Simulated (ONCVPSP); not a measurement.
**Pseudopotential generation for silver (Ag): ONCV, PBE, fully relativistic.**

silver, optimised norm-conserving Vanderbilt (ONCV), made with ONCVPSP 4.0.1 (PBE, fully relativistic). Core [Ar] 3d10, reference 4s2 4p6 4d10 5s1. Waves: 4s+5s: rc 1.40 bohr, ncon 5, nbas 8, qcut 8 1/bohr, 2 projectors; 4p: rc 1.20 bohr, ncon 3, nbas 7, qcut 14.5 1/bohr, 2 projectors, debl 2 Ha; 4d: rc 1.25 bohr, ncon 4, nbas 8, qcut 7.1 1/bohr, 2 projectors, debl 1.2 Ha. Local part: polynomial inside 0.95 bohr (lpopt 2, dvloc0 0 Ha). Core correction: none.

Open shells are filled in proportion to 2j + 1.

In the p channel the program set the typed energies aside and used -2.093, 0.250 Ha (j = l + 1/2; the other j can differ).

All-electron outer shells of the reference configuration (PBE, scalar-relativistic, ld1.x):

```json
{"shell": "3d", "level (eV)": "-358.48", "outermost node (bohr)": "–", "outermost maximum (bohr)": "0.27"}
{"shell": "4s", "level (eV)": "-95.05", "outermost node (bohr)": "0.44", "outermost maximum (bohr)": "0.82"}
{"shell": "4p", "level (eV)": "-58.57", "outermost node (bohr)": "0.44", "outermost maximum (bohr)": "0.87"}
{"shell": "4d", "level (eV)": "-7.44", "outermost node (bohr)": "0.43", "outermost maximum (bohr)": "1.04"}
{"shell": "5s", "level (eV)": "-4.40", "outermost node (bohr)": "1.11", "outermost maximum (bohr)": "2.49"}
```

Calculated quality:

| Quantity | Value |
| --- | --- |
| Cutoffs needed | 73 Ha and 143 Ha (the cutoffs (Ha) at which the residual kinetic energy of the hardest occupied pseudo-wave falls to 1 and 0.1 mHa per electron) |
| Ghost test | ghosts flagged at negative energy: d3/2 at -358.9 eV; GHOST(+) flags only above 600 eV; a true bound ghost makes a file unfit for plane-wave use |
| Configuration tests | 1 of 4 tests not solved or not reliable |

Generation and tests took about 4 s on one core of a shared server CPU.
